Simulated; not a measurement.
Fractional charge and spin in the 6d shell of bohrium: the spin-up occupation runs from 3 to 4 and the spin-down occupation from 0 to 1; the fullest corner is Bh, [Rn] 5f14 7s2 6d(up 4, down 1). Calculated with a radial shooting solver on a logarithmic mesh with Libxc functionals: scalar-relativistic Kohn-Sham, PBE, spin-polarised, spherical densities, point nucleus. Energy (eV) above the fullest corner. The planes named below are the two flat planes that join the four corners, with an edge along up + down = one added electron.

\begin{tabular}{lrrr}
down \ up & 3 & 3.5 & 4 \\ \hline
0 & 26.045 & 15.478 & 7.360 \\
0.5 & 16.416 & 8.397 & 2.673 \\
1 & 9.135 & 3.509 & 0.000 \\
\end{tabular}

Corners above the fullest one (they belong to Bh+ and the next ion): (up 4, down 0) 7.360 eV, (up 3, down 1) 9.135 eV, (up 3, down 0) 26.045 eV. With half an added electron in each spin the energy lies 0.149 eV from the planes, and with half an added electron in spin up alone -1.225 eV. The planes are only a guide here: the flat-plane condition holds for ground states with one frontier orbital, while this shell is degenerate and averaged over m.

Run times: 9 timed runs behind this needed 0.52 to 1.1 s of wall time each (median 0.56 s), on one thread (processor not recorded).
